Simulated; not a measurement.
Gas-phase electronic energies from the program, PBE0-D4/def2-TZVP geometries. CCSD(T)/CBS is the MP2 limit (def2-TZVPP, def2-QZVPP) plus CCSD(T) − MP2 in def2-TZVPP, frozen cores. Functionals use def2-TZVPP. B3LYP here is the variant with VWN-RPA as its local correlation; programs differ in this. For Ga outer-core shells are correlated without core-valence functions, which leaves a few kJ/mol of doubt a bond. Scalar relativity is left out up to krypton.

Consider the formal exchange of groups at a C–Si bond: `C[Si@H]1C[C@H]1Cl` + `N#[C][GaH][Cl]` → `[CH3][Ga]([Cl])[C]#N` + `ClC1C[SiH2]1`.

```csv
level,ΔE (kJ/mol),difference from CCSD(T)/CBS
PBE-D4,2.6,3.9
r2SCAN-D4,3.9,5.2
B3LYP-D4,2.5,3.8
ωB97X-V,4.2,5.5
ωB97M-V,5.2,6.5
B2PLYP,0.0,1.3
r2SCAN,3.4,4.7
PBE0,2.4,3.7
B3LYP,-0.1,1.2
HF/def2-TZVPP,3.6,4.9
CCSD/def2-TZVPP,0.0,1.3
CCSD(T)/def2-TZVPP,-0.3,1.0
HF/def2-QZVPP,4.2,5.5
MP2/def2-QZVPP,-1.3,0.0
SCS-MP2/def2-QZVPP,-0.7,0.6
HF/CBS(def2),4.2,5.5
CCSD(T)/CBS,-1.3,0
```

Largest T1 diagnostic among the species: 0.013.

In def2-TZVPP, CCSD(T) changes the Hartree–Fock value by −3.9 kJ/mol (the triples alone add −0.3 kJ/mol) and MP2 changes it by −4.5 kJ/mol.

CCSD(T)/CBS has its own doubt, a few kJ/mol and more with outer-core shells, so smaller differences from it don't rank the levels.

Wall times of runs on species here (5 to 12 atoms): PBE-D4/def2-TZVPP single point (4 runs), 1.9 to 3.6 s each; PBE0-D4/def2-TZVP vibrational analysis (3 runs), 82 s to 1.7 min each. They ran on 2 to 4 threads of Arm Neoverse V1 or Intel Xeon 6975P-C (where recorded). Some hosts were shared, so the times are rough. The program was a development build.
